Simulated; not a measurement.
Bk, 97 electrons, occupied as [Rn] 5f8.5 7s2 7p0.5 (fractional occupations, a model configuration).

All-electron calculation, Dirac Kohn-Sham, LDA (Slater exchange, Perdew-Wang correlation), spin-unpolarised, spherical densities, finite nucleus; open shells fill j = l - 1/2 first; Fermi nuclear charge, rms radius 5.82 fm (estimated from 0.836 A^(1/3) + 0.57 fm). Program: a radial shooting solver on a logarithmic mesh with Libxc functionals.

Energy parts (hartree):
total: -32183.4282
kinetic: 40564.4580
electron-nucleus: -84147.7445
Hartree: 11912.5873
exchange-correlation: -512.7290

Orbitals (lengths in bohr, moments of r in powers of bohr; <r^-3> diverges for s and p1/2; r(max) is where P^2 peaks):
1s1/2: occ. 2; eigenvalue (hartree) -4836.461; <r^4> 1.477e-07; <r^2> 0.0002252; r(max) 0.007368
2s1/2: occ. 2; eigenvalue (hartree) -922.0668; <r^4> 0.00001947; <r^2> 0.003285; r(max) 0.04475
2p1/2: occ. 2; eigenvalue (hartree) -892.2295; <r^4> 0.00001090; <r^2> 0.002231; r(max) 0.03138
2p3/2: occ. 4; eigenvalue (hartree) -708.8183; <r^4> 0.00002261; <r^2> 0.003389; <r^-3> 42880; r(max) 0.04099
3s1/2: occ. 2; eigenvalue (hartree) -236.7132; <r^4> 0.0006910; <r^2> 0.02130; r(max) 0.1267
3p1/2: occ. 2; eigenvalue (hartree) -222.7818; <r^4> 0.0005781; <r^2> 0.01899; r(max) 0.1167
3p3/2: occ. 4; eigenvalue (hartree) -179.9428; <r^4> 0.0009819; <r^2> 0.02504; <r^-3> 10880; r(max) 0.1357
3d3/2: occ. 4; eigenvalue (hartree) -157.7318; <r^4> 0.0006123; <r^2> 0.01865; <r^-3> 1949; r(max) 0.1038
3d5/2: occ. 6; eigenvalue (hartree) -149.3061; <r^4> 0.0007101; <r^2> 0.02025; <r^-3> 1451; r(max) 0.1088
4s1/2: occ. 2; eigenvalue (hartree) -62.15547; <r^4> 0.01366; <r^2> 0.09767; r(max) 0.2811
4p1/2: occ. 2; eigenvalue (hartree) -55.71702; <r^4> 0.01367; <r^2> 0.09659; r(max) 0.2763
4p3/2: occ. 4; eigenvalue (hartree) -44.24223; <r^4> 0.02198; <r^2> 0.1230; <r^-3> 2957; r(max) 0.3125
4d3/2: occ. 4; eigenvalue (hartree) -33.96990; <r^4> 0.02232; <r^2> 0.1206; <r^-3> 503.1; r(max) 0.2993
4d5/2: occ. 6; eigenvalue (hartree) -31.89945; <r^4> 0.02534; <r^2> 0.1287; <r^-3> 363.7; r(max) 0.3095
4f5/2: occ. 6; eigenvalue (hartree) -18.35513; <r^4> 0.02463; <r^2> 0.1186; <r^-3> 92.83; r(max) 0.2596
4f7/2: occ. 8; eigenvalue (hartree) -17.79167; <r^4> 0.02617; <r^2> 0.1225; <r^-3> 86.23; r(max) 0.2640
5s1/2: occ. 2; eigenvalue (hartree) -14.18300; <r^4> 0.2295; <r^2> 0.4050; r(max) 0.5753
5p1/2: occ. 2; eigenvalue (hartree) -11.56581; <r^4> 0.2680; <r^2> 0.4339; r(max) 0.5882
5p3/2: occ. 4; eigenvalue (hartree) -8.66046; <r^4> 0.4371; <r^2> 0.5536; <r^-3> 744.5; r(max) 0.6616
5d3/2: occ. 4; eigenvalue (hartree) -4.81038; <r^4> 0.6964; <r^2> 0.6802; <r^-3> 107.2; r(max) 0.7050
5d5/2: occ. 6; eigenvalue (hartree) -4.37793; <r^4> 0.8054; <r^2> 0.7304; <r^-3> 76.10; r(max) 0.7285
5f5/2: occ. 6; eigenvalue (hartree) -0.26348; <r^4> 7.598; <r^2> 1.787; <r^-3> 9.610; r(max) 0.8884
5f7/2: occ. 2.5; eigenvalue (hartree) -0.20843; <r^4> 9.532; <r^2> 1.949; <r^-3> 8.585; r(max) 0.9070
6s1/2: occ. 2; eigenvalue (hartree) -2.08980; <r^4> 5.602; <r^2> 1.969; r(max) 1.212
6p1/2: occ. 2; eigenvalue (hartree) -1.31660; <r^4> 9.154; <r^2> 2.468; r(max) 1.315
6p3/2: occ. 4; eigenvalue (hartree) -0.85894; <r^4> 18.34; <r^2> 3.456; <r^-3> 109.1; r(max) 1.526
7s1/2: occ. 2; eigenvalue (hartree) -0.18301; <r^4> 405.8; <r^2> 16.08; r(max) 3.194
7p1/2: occ. 0.5; eigenvalue (hartree) -0.07222; <r^4> 1407; <r^2> 29.02; r(max) 4.120
7p3/2: occ. 0; eigenvalue (hartree) -0.04549; <r^4> 2986; <r^2> 42.21; <r^-3> 6.306; r(max) 4.987

The highest occupied level is 7p1/2 at -1.965 eV. The electron density at the nucleus is 9.411e+06 e/bohr^3. The density falls to 0.001 e/bohr^3 at r = 5.26 bohr. Summed over all electrons, <r^2> = 100.2 bohr^2, which gives a Langevin (diamagnetic) susceptibility term of -79.3 x 10^-6 cm^3/mol.

Timing: the run behind this took 0.24 s of wall time on one thread (processor not recorded).
